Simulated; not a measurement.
A set of 12 reactions (isomerisation), with CCSD(T)/CBS values in kJ/mol:

| reaction | ΔE |
| --- | --- |
| `N=C=C[SiH2][GeH3]` → `C[SiH]([GeH3])C#N` | -146.0 |
| `NB1C[SiH2]1` → `[SiH3]N1BC1` | 4.2 |
| `B/C=C(\C)O` → `CB/C=C/O` | -23.3 |
| `OC1(F)BC1` → `O/C=C/BF` | -326.6 |
| `C[SiH2][Al]([CH3])[OH]` → `CO[CH2][AlH][SiH3]` | 343.9 |
| `C=N[CH2][GeH3]` → `C1[CH2][GeH2][NH]1` | -50.1 |
| `N/C=C(\O)F` → `OC/N=C\F` | -6.5 |
| `[CH3][SnH2][SiH2]F` → `F[CH2][SnH2][SiH3]` | 233.7 |
| `C=[CH][AlH][Cl]` → `[AlH2]/[CH]=C/Cl` | 217.8 |
| `B[SiH2]OCC` → `BOC[SiH2]C` | -102.9 |
| `[SiH3]CC=[Se]` → `C1[SiH2]C[Se]1` | -63.5 |
| `B[SiH](F)CC` → `CB(C)[SiH2]F` | -66.6 |

Gas-phase electronic energies from the program, PBE0-D4/def2-TZVP geometries. CCSD(T)/CBS is the MP2 limit (def2-TZVPP, def2-QZVPP) plus CCSD(T) − MP2 in def2-TZVPP, frozen cores. Double bonds are as drawn, so ΔE can hold a change between cis and trans. Functionals use def2-TZVPP. B3LYP here is the variant with VWN-RPA as its local correlation; programs differ in this. Elements past krypton have def2 core potentials. For Ge, Se, Sn outer-core shells are correlated without core-valence functions, which leaves a few kJ/mol of doubt a bond. Scalar relativity is left out up to krypton. One conformer a species, not always the lowest. Close contacts that the SMILES don't draw, and that count in the energies: Se···Si 2.70 Å in `C1[SiH2]C[Se]1`.

**Question.** Give the mean, mean absolute and largest difference (level minus CCSD(T)/CBS, kJ/mol) for: PBE-D4, PBE0-D4, B3LYP-D4, ωB97X-V, B2PLYP, PBE, r2SCAN, PBE0, B3LYP, MP2/def2-TZVPP, SCS-MP2/def2-TZVPP, CCSD(T)/def2-TZVPP, HF/CBS(def2), MP2/CBS(def2). (Estimate.)

**Answer.** The calculation gave: 
```csv
level,mean,mean absolute,largest
PBE-D4,0.6,14.2,39.6
PBE0-D4,0.4,11.3,30.4
B3LYP-D4,0.6,8.7,24.7
ωB97X-V,-1.7,7.5,20.7
B2PLYP,-0.2,5.1,11.9
PBE,1.1,14.0,40.1
r2SCAN,2.3,7.7,31.9
PBE0,0.8,10.8,30.9
B3LYP,1.3,8.9,25.5
MP2/def2-TZVPP,-2.3,5.7,11.2
SCS-MP2/def2-TZVPP,-3.5,5.1,-14.8
CCSD(T)/def2-TZVPP,-1.6,2.8,-6.7
HF/CBS(def2),-0.6,12.4,-33.2
MP2/CBS(def2),-0.7,6.4,17.9
```

The largest T1 diagnostic in the set is 0.016, for `[SiH3]CC=[Se]` (customary mark 0.02).

CCSD(T)/CBS is a level of theory with its own doubt, and the functionals carry their triple-zeta basis error, so these figures describe this set and don't rank the functionals.

Wall times of runs on species here (8 to 14 atoms): PBE-D4/def2-TZVPP single point (24 runs), 0.95 to 4 s each; PBE0-D4/def2-TZVPP single point (24 runs), 0.85 to 4.6 s each; wB97X-V/def2-TZVPP single point (24 runs), 2.2 to 12 s each; MP2/def2-QZVPP single point (24 runs), 7 to 43 s each; CCSD(T)/def2-TZVPP single point (24 runs), 26 s to 18 min each; PBE0-D4/def2-TZVP vibrational analysis (15 runs), 69 s to 5.5 min each. They ran on 2 to 4 threads of various AMD EPYC, Arm Neoverse and Intel Xeon processors (where recorded). Some hosts were shared with other jobs. The program was a development build.
